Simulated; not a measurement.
C$_{2}$H$_{6}$B$_{2}$ (`B/C=C/B`), relaxed with RKS PBE0-D4/def2-TZVP from a PBE-D4/def2-SVP geometry. The force threshold is 0.005 eV/Å; the program also tests the step.

The species carries charge 0 and has multiplicity 1.

Start:

```xyz
10

B     1.071    0.140   -1.702
C     0.008    0.366   -0.583
C     0.006   -0.343    0.592
B    -1.075   -0.145    1.700
H     1.957   -0.676   -1.519
H     1.029    0.754   -2.751
H    -0.801    1.112   -0.714
H     0.816   -1.088    0.722
H    -1.066   -0.809    2.719
H    -1.946    0.690    1.535
```

```tsv
step	energy (eV)	largest force (eV/Å)	largest move (Å)
1	-3518.8313	0.693	0.000
2	-3518.8751	0.149	0.030
3	-3518.8780	0.060	0.013
4	-3518.8783	0.008	0.020
5	-3518.8784	0.004	0.025
6	-3518.8785	0.018	0.017
7	-3518.8787	0.047	0.034
8	-3518.8788	0.086	0.039
9	-3518.8790	0.118	0.035
10	-3518.8795	0.125	0.028
11	-3518.8803	0.113	0.046
12 (rejected)	-3518.8797	0.148	0.102
13	-3518.8817	0.038	0.051
14	-3518.8826	0.039	0.065
15 (rejected)	-3518.8805	0.159	0.148
16	-3518.8830	0.039	0.049
17 (rejected)	-3518.8819	0.126	0.072
18	-3518.8831	0.056	0.035
19	-3518.8831	0.029	0.012
20	-3518.8832	0.011	0.010
21	-3518.8833	0.009	0.002
22	-3518.8833	0.003	0.005
```

End:

```xyz
10

B     1.033    0.111   -1.680
C     0.063    0.440   -0.524
C     0.079   -0.266    0.629
B    -1.074   -0.161    1.651
H     2.049   -0.473   -1.436
H     0.776    0.400   -2.813
H    -0.736    1.172   -0.646
H     0.880   -0.996    0.752
H    -1.305   -1.043    2.425
H    -1.767    0.815    1.643
```

Hardware: 4 threads of a server CPU on a shared host. Wall time 36 s, peak host memory 0.31 GiB.

Hardware used for the timed run behind this: 2 threads of Arm Neoverse V1. The machine was shared, and the program was a development build.
